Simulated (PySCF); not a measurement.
Identify the unknown among the candidates.

All candidates are C2H11OPSi2.

| technique | computed result |
| --- | --- |
| Rotational structure | rotational constants A, B, C: 1.795, 1.217, 0.818 GHz [GFN2-xTB] |
| 1H NMR | chemical shifts (computed TMS as zero) by class: 5.99 (1 H), 4.13 (1 H), 3.85 (1 H), 3.44 (3 H), 1.22 (3 H), 0.83 (2 H) ppm [GIAO PBE0/pcSseg-1] |
| 13C NMR | chemical shifts (computed TMS as zero) by class: 63.6 (1 C), 20.7 (1 C) ppm [GIAO PBE0/pcSseg-1] |
| Dipole | 0.41 D [PBE0/pcSseg-1] |
| NMR, other nuclei | isotropic shieldings of nuclei other than C and H, by class: 308 (1 O), 350 (1 Si), 461 (1 Si), 611 (1 P) ppm [GIAO PBE0/pcSseg-1] |

Gas-phase values; electronic properties from PySCF, density fitting. Levels stand in brackets. The structure is a single GFN2-xTB conformer in the gas phase; no vibrational or solvent corrections. NMR values are class means; diastereotopic atoms form classes of their own.

Question: Which candidate is it?
A. `COC[Si@@H]([SiH3])P`
B. `CCO[Si@H]([SiH3])P`
C. `CO[C@@H]([SiH3])[SiH2]P`
D. `CO[SiH2]P[SiH2]C`

Answer: B. It is `CCO[Si@H]([SiH3])P`. Numbering: `[CH3:1][CH2:2][O:3][Si@H:4]([SiH3:5])[PH2:6]`. 2 carbons fall into 2 classes; from least to most shielded: sp3 carbon bound to oxygen [C2] (63.6 ppm), methyl carbon [C1] (20.7 ppm). Hydrogen classes from least to most shielded: 1 H on an oxygen-bound silicon, Si4 (5.99 ppm), 1 H on an sp3 carbon bound to oxygen, C2 (4.13 ppm), 1 H on an sp3 carbon bound to oxygen, C2 (3.85 ppm), 3 H on an SiH3 silicon, Si5 (3.44 ppm), 3 H on a methyl carbon, C1 (1.22 ppm, a mean of values up to 0.6 ppm apart in this geometry), 2 H on a three-coordinate phosphorus, P6 (0.83 ppm). The other shieldings belong to: 308 ppm, silyl ether oxygen [O3]; 350 ppm, oxygen-bound silicon [Si4]; 461 ppm, SiH3 silicon [Si5]; 611 ppm, three-coordinate phosphorus [P6]. The optimised geometry has point group C1 and is an asymmetric top.

The others, at the same levels:
- `CO[SiH2]P[SiH2]C` fails: its computed 13C shifts are 52.9 (1 C), -1.6 (1 C) ppm, 1H shifts are 5.44 (2 H), 4.35 (2 H), 3.81 (3 H), 0.46 (1 H), 0.23 (3 H) ppm and rotational constant A is 4.048 GHz (against 1.795 GHz).
- `COC[Si@@H]([SiH3])P` fails: its computed 13C shifts are 67.2 (1 C), 65.2 (1 C) ppm, 1H shifts are 5.01 (1 H), 3.63 (1 H), 3.50 (3 H), 3.41 (3 H), 3.04 (1 H), 1.16 (2 H) ppm and rotational constant A is 2.222 GHz (against 1.795 GHz).
- `CO[C@@H]([SiH3])[SiH2]P` fails: its computed 13C shifts are 61.8 (1 C), 54.5 (1 C) ppm, 1H shifts are 4.67 (1 H), 4.66 (1 H), 3.90 (3 H), 3.45 (3 H), 2.69 (1 H), 0.95 (2 H) ppm and rotational constant A is 2.417 GHz (against 1.795 GHz).

Each candidate is one conformer, not necessarily the lowest. Dipoles, sizes and rotational constants follow the conformer. The torsions of the flexible species, by atom-mapped SMILES:
- `[CH3:1][CH2:2][O:3][Si@H:4]([SiH3:5])[PH2:6]`: C1–C2–O3–Si4 -147°, C2–O3–Si4–Si5 164°, H–P6–Si4–O3 79°, H–P6–Si4–O3 172°
- `[CH3:1][O:2][SiH2:3][PH:4][SiH2:5][CH3:6]`: C1–O2–Si3–P4 -42°, O2–Si3–P4–Si5 -168°, Si3–P4–Si5–C6 63°
- `[CH3:1][O:2][CH2:3][Si@@H:4]([SiH3:5])[PH2:6]`: C1–O2–C3–Si4 -176°, O2–C3–Si4–Si5 28°, H–P6–Si4–C3 92°, H–P6–Si4–C3 -176°
- `[CH3:1][O:2][C@@H:3]([SiH3:4])[SiH2:5][PH2:6]`: C1–O2–C3–Si4 92°, O2–C3–Si5–P6 9°, H–P6–Si5–C3 -170°, H–P6–Si5–C3 -77°

Cost: 7 timed runs behind this (inputs of 17 atoms) took 20 to 86 s of wall time each (median 37 s), on one thread of various Arm Neoverse processors (where recorded). Some hosts were shared, so the times are rough.
